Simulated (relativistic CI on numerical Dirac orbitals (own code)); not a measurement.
Level scheme of Fr80+

Calculated at this level of theory: Dirac-Coulomb-Breit CI, separate exchange-only KLI orbitals for each configuration, a model potential for QED, unscaled Slater integrals (own radial code, finite nucleus).

Configuration list (outside the closed core 1s2): 2s2.2p3, 2s.2p4, 2p5, 2s2.2p2.3s, 2p4.3s, 2s2.2p2.3p, 2p4.3p, 2s2.2p2.3d, 2p4.3d, 2s.2p3.3s, 2s.2p3.3p, 2s.2p3.3d, 2s2.2p2.4s, 2s2.2p2.4p, 2s2.2p2.4d, 2s2.2p2.4f. Levels of other configurations are missing.

The lowest level is 2s2.2p3 2P°_3/2, with 49 % of that term; Hund's rules for 2s2.2p3 give 4S° with J = 3/2, of which the calculation keeps J, while another term leads.

```csv
No.,Configuration,Term,J,E (10³ cm⁻¹),%,Landé g,Lifetime (s)
1,2s2.2p3,2P°,3/2,0,49,1.291,
2,2s2.2p3,4S°,3/2,24186,56,1.421,4.20e-12
3,2s2.2p3,2D°,5/2,24366,100,1.145,2.37e-11
4,2s2.2p3,2P°,1/2,24935,100,0.593,7.80e-12
5,2s.2p4,4P,5/2,27856,69,1.420,6.41e-14
6,2s.2p4,2S,1/2,28948,66,1.951,1.85e-14
7,2s.2p4,2P,3/2,28959,53,1.155,9.74e-15
8,2s2.2p3,2P°,3/2,49203,50,1.276,1.30e-12
9,2s.2p4,4P,3/2,52346,86,1.578,1.98e-14
10,2s.2p4,2D,5/2,52701,69,1.267,1.99e-14
11,2s.2p4,2P,1/2,53425,66,1.319,8.11e-15
12,2s.2p4,2D,3/2,53468,56,0.981,8.20e-15
13,2p5,2P°,3/2,57524,99,1.283,6.62e-15
14,2s.2p4,4P,1/2,77836,42,1.886,9.56e-15
15,2p5,2P°,1/2,82031,100,0.593,4.92e-15
16,2s2.2p2.3s,4P,1/2,97813,45,1.976,1.86e-15
17,2s2.2p2.3p,2P°,1/2,98925,47,0.636,1.28e-13
18,2s2.2p2.3p,2P°,3/2,106196,36,1.313,8.21e-14
19,2s2.2p2.3d,2D,3/2,107061,43,0.777,1.95e-15
20,2s2.2p2.3d,2D,5/2,108897,37,1.181,3.44e-16
21,2s2.2p2.3s,4P,3/2,122201,88,1.639,3.01e-15
22,2s2.2p2.3s,2P,1/2,122304,67,1.280,1.36e-15
23,2s2.2p2.3s,2D,5/2,122355,66,1.286,2.68e-15
24,2s2.2p2.3s,2D,3/2,122429,64,0.930,1.44e-15
25,2s2.2p2.3p,4P°,1/2,123292,49,1.720,2.02e-13
26,2s2.2p2.3p,4D°,3/2,123340,54,1.108,1.72e-13
27,2s2.2p2.3p,2F°,5/2,123438,51,1.021,1.37e-13
28,2s2.2p2.3p,2P°,3/2,123926,43,1.284,8.70e-14
29,2s.2p3.3s,4P°,5/2,125467,49,1.563,3.67e-15
30,2s.2p3.3s,2P°,3/2,125775,36,1.395,1.57e-15
31,2s.2p3.3s,2P°,1/2,126456,43,0.820,1.42e-15
32,2s.2p3.3s,2P°,3/2,126562,40,1.359,2.96e-15
33,2s.2p3.3p,2D,5/2,126673,27,1.299,9.30e-16
34,2s.2p3.3p,4P,3/2,126678,30,1.625,2.38e-15
35,2s.2p3.3p,2P,1/2,127566,37,1.258,8.72e-16
36,2s.2p3.3p,2D,3/2,127576,36,0.952,1.33e-15
37,2s2.2p2.3p,4D°,5/2,130475,52,1.396,7.82e-14
38,2s2.2p2.3p,2P°,1/2,130514,37,1.545,6.81e-14
39,2s2.2p2.3p,2D°,3/2,130557,53,1.093,6.73e-14
40,2s2.2p2.3p,2F°,7/2,130598,66,1.199,6.86e-14
41,2s2.2p2.3p,4S°,3/2,130828,34,1.411,8.75e-14
42,2s2.2p2.3p,2D°,5/2,130899,67,1.158,6.94e-14
43,2s2.2p2.3p,2P°,1/2,131145,87,0.598,4.90e-14
44,2s2.2p2.3d,4F,3/2,131486,43,0.914,9.30e-16
45,2s2.2p2.3d,4F,5/2,131488,52,0.941,2.65e-15
46,2s2.2p2.3d,4D,1/2,131560,78,0.266,1.66e-15
47,2s2.2p2.3d,2G,7/2,131624,57,0.979,9.13e-15
48,2s2.2p2.3d,2D,5/2,131768,38,1.101,2.54e-16
49,2s2.2p2.3d,2D,3/2,131815,47,1.085,2.50e-16
50,2s2.2p2.3d,2P,1/2,131918,40,1.530,2.37e-16
51,2s2.2p2.3d,4D,7/2,133146,46,1.289,2.13e-14
52,2s2.2p2.3d,2G,9/2,133312,66,1.151,1.92e-12
53,2s2.2p2.3d,2P,3/2,133329,43,1.309,4.63e-16
54,2s2.2p2.3d,2F,5/2,133353,44,1.114,3.68e-16
55,2s2.2p2.3d,2D,5/2,133487,54,1.255,2.39e-16
56,2s2.2p2.3d,2F,7/2,133560,69,1.122,2.18e-16
57,2s2.2p2.3d,2D,3/2,133649,57,0.958,3.20e-16
58,2s2.2p2.3d,2P,1/2,133694,55,1.249,3.06e-16
59,2s.2p3.3p,4D,7/2,133781,48,1.387,7.65e-15
60,2s.2p3.3p,2P,3/2,133880,31,1.456,1.47e-15
61,2s.2p3.3p,4P,5/2,134064,37,1.379,1.65e-15
62,2s.2p3.3p,2P,1/2,134106,41,1.347,1.06e-15
63,2s.2p3.3p,2D,5/2,134745,34,1.249,1.96e-15
64,2s.2p3.3d,4D°,5/2,134751,30,1.211,2.99e-15
65,2s.2p3.3d,4D°,3/2,134811,30,1.306,1.46e-15
66,2s.2p3.3d,2F°,7/2,134832,27,1.183,8.97e-15
67,2s.2p3.3d,4P°,1/2,134870,47,2.140,3.16e-15
68,2s.2p3.3p,2P,3/2,134934,38,1.216,2.22e-15
69,2s.2p3.3p,4P,1/2,134982,37,1.721,8.93e-15
70,2s.2p3.3d,2D°,3/2,135668,39,0.891,2.16e-15
```

Energies count from the lowest computed level; ° marks odd parity; lifetimes are radiative, by E1, M1, E2, M2 decay to levels of this space only.

The mean weight of the leading LS term, summed over parents, in these 70 levels is 52 %, and that of the leading jj configuration (from the same eigenvectors) 99 %, so jj coupling describes them better and the LS labels are nominal.

At this charge energies of transitions that change n are usually good to better than 1 %, and those within a shell (Δn = 0) to a few per cent.

LS names give the leading component of a level, which can be under half, so a name can repeat, a term be missing and a line seem to break the LS rules.

Cost: the run behind this needed 0.92 s of wall time on one thread (processor not recorded).
